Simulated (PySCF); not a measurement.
Ga(F)2(OH)(SH2) (F2GaH3OS), SMILES S.[F][Ga]([OH])[F] (of its parts, which are bonded in the computed structure), neutral, multiplicity 1.

The structure is a stationary point at PBE0-D3(BJ)/def2-SVP. One conformer was computed; it need not be the lowest.

Level of theory: PySCF with PBE/def2-TZVP.

Isolated molecule, no solvent.

Question: Estimate the frontier levels, gap, dipole moment and polarisability. (An estimate is asked for; the answer gives what the named calculation found.)

Answer: 
The highest occupied level is -7.16 eV and the lowest empty level comes out as -1.82 eV. The orbital gap comes out as 5.33 eV and the dipole moment is 3.84 D. The quadrupole, principal values (traceless, Buckingham form, about the centre of nuclear charge) comes out as -9.83, -1.40, 11.22 D·Å. The mean static polarisability is 50.3 bohr³ (7.45 Å³) and the polarisability, principal values comes out as 44.8, 48.7, 57.3 bohr³.
